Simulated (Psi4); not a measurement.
hydrogen selenide (H₂Se), singlet, at a GFN2-xTB geometry. Base run: B3LYP/def2-SVP (Psi4).

Geometry (Å):
```xyz
3

Se    -0.0021     0.0557    -0.0014
H     -0.9916    -0.9867     0.0176
H      1.0637    -0.9081     0.0301
```
All else is at Psi4's defaults (density fitting).
Base energy -2402.49009 Eh.

Variants of this job, named by their change:

| change | ΔE vs base (kcal/mol) | <S^2> | SCF cycles | dipole (D) |
|---|---|---|---|---|
| base | 0.000 | 0.000 | 7 | 0.88 |
| charge = -1; multiplicity = 2 | 67.0 | 0.753 | 8 | - |
| charge = 1; multiplicity = 4 | ___ | ___ | 7 | - |
| reference = unrestricted | 0.000 | 0.000 | 7 | 0.88 |
| charge = 2; multiplicity = 1 | 690.3 | 0.000 | 7 | - |
| charge = 0; multiplicity = 3 | 121.0 | 2.003 | 7 | 0.17 |
| charge = 0; multiplicity = 5 | ___ | ___ | 7 | ___ |
| charge = 1; multiplicity = 2 | 226.5 | 0.753 | 8 | - |

Problem. Some entries are withheld; supply them.

Solution. 
- charge = 1; multiplicity = 4, ΔE vs base (kcal/mol): 413.7
- charge = 1; multiplicity = 4, <S^2>: 3.753
- charge = 0; multiplicity = 5, ΔE vs base (kcal/mol): 306.1
- charge = 0; multiplicity = 5, <S^2>: 6.003
- charge = 0; multiplicity = 5, dipole (D): 2.36

Open shells are given as the SCF converged; they aren't shown to be the lowest states, and a large step between rows can be another state.

All states are at the same geometry, so the differences are vertical. Another spin state of an ion may lie lower. Anions depend strongly on diffuse functions, and one that lies above the neutral species isn't bound at this level. A row whose <S^2> is well above S(S+1) is a mixture of spin states.
